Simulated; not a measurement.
Reactions of CH$_{4}$ClGeN, SMILES `N=[C](Cl)[GeH3]`.

Calculated with an electronic-structure code (gas phase, PBE0-D4/def2-TZVP geometries, no zero-point term in ΔE). CCSD(T)/CBS is the MP2 limit (def2-TZVPP, def2-QZVPP) plus CCSD(T) − MP2 in def2-TZVPP, frozen cores. This one scheme is used for every species. For Ge outer-core shells are correlated without core-valence functions, which leaves a few kJ/mol of doubt a bond. Scalar relativity is left out up to krypton. One conformer a species, not always the lowest.

Task: Order these by ΔE at CCSD(T)/CBS, lowest first. (Estimate.)
A. `N=[C](Cl)[GeH3]` + `N=C(F)[SiH3]` → `N=[C](F)[GeH3]` + `N=C([SiH3])Cl`
B. `N=[C](Cl)[GeH3]` + `N=CBO` → `OB/C=[N]/[GeH3]` + `N=CCl`
C. `N=[C](Cl)[GeH3]` + `N[SiH2]S` → `N[SiH2][S][GeH3]` + `N=CCl`
D. `N=[C](Cl)[GeH3]` + `OC[SiH2]F` → `F[SiH2][GeH3]` + `N=C(Cl)CO`
E. `N=[C](Cl)[GeH3]` + `O[SiH](Cl)Cl` → `Cl[SiH](Cl)[O][GeH3]` + `N=CCl`
F. `N=[C](Cl)[GeH3]` + `OCO[SiH2]O` → `O[SiH2][O][GeH3]` + `N=C(Cl)CO`
G. `N=[C](Cl)[GeH3]` + `CC1C=C1F` → `FC1=C[CH]1[GeH3]` + `CC(=N)Cl`

Result: F (-101.6 kJ/mol), C (-64.1 kJ/mol), E (-53.7 kJ/mol), D (-42.9 kJ/mol), G (-20.2 kJ/mol), A (-9.8 kJ/mol), B (+3.7 kJ/mol).

Largest T1 diagnostic: 0.014, for `N=CBO`.

Wall times of runs on species here (5 to 11 atoms): PBE0-D4/def2-TZVPP single point (19 runs), 1.2 to 11 s each on 2 to 4 threads; CCSD(T)/def2-QZVPP single point, 1.9 min on one NVIDIA H100 GPU, with 2 threads. They ran on various AMD EPYC, Arm Neoverse and Intel Xeon processors (where recorded). Some hosts and some GPUs were shared, and the program was a development build.
